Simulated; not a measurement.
All-electron atom: As IV in [Ar] 3d9.5 4s2 4d0.5 (fractional occupations, a model configuration). Calculated with a radial shooting solver on a logarithmic mesh with Libxc functionals: scalar-relativistic Kohn-Sham, HCTH/407, spin-polarised, spherical densities, finite nucleus; open shells are filled with parallel spins first; Fermi nuclear charge, rms radius 4.0968 fm.

Normalised radial functions P(r) = r R(r), r in bohr:

r           4s up  4s down
0.004593   0.0690   0.0689
0.006029   0.0854   0.0853
0.007978   0.1045   0.1044
0.01047    0.1241   0.1240
0.01385    0.1432   0.1431
0.01819    0.1568   0.1566
0.02387    0.1596   0.1595
0.03158    0.1434   0.1432
0.04146    0.1003   0.1003
0.05485    0.0224   0.0224
0.072     -0.0819  -0.0818
0.09526   -0.1956  -0.1954
0.125     -0.2675  -0.2672
0.1654    -0.2423  -0.2421
0.2172    -0.0859  -0.0858
0.285      0.1665   0.1664
0.3771     0.3942   0.3940
0.495      0.4166   0.4167
0.655      0.1504   0.1510
0.8597    -0.2959  -0.2949
1.138     -0.7153  -0.7143
1.493     -0.8778  -0.8755
1.976     -0.7339  -0.7266
2.593     -0.4252  -0.4272
3.404     -0.1608  -0.1832
4.504     -0.0344  -0.0334
5.911     -0.0041  -0.0027
7.822     -0.0002  -0.0001

4s up: eigenvalue -47.732 eV, 3 radial nodes at r = 0.0585, 0.240, 0.723 bohr, <r> = 1.70 bohr, 90 % of the charge inside 2.48 bohr. 4s down: eigenvalue -47.153 eV, 3 radial nodes at r = 0.0585, 0.240, 0.723 bohr, <r> = 1.71 bohr, 90 % of the charge inside 2.52 bohr.

Empty levels of this run are not shown, since the potential may be unsettled where no density lies.

Cost: the run behind this needed 0.26 s of wall time on one thread (processor not recorded).
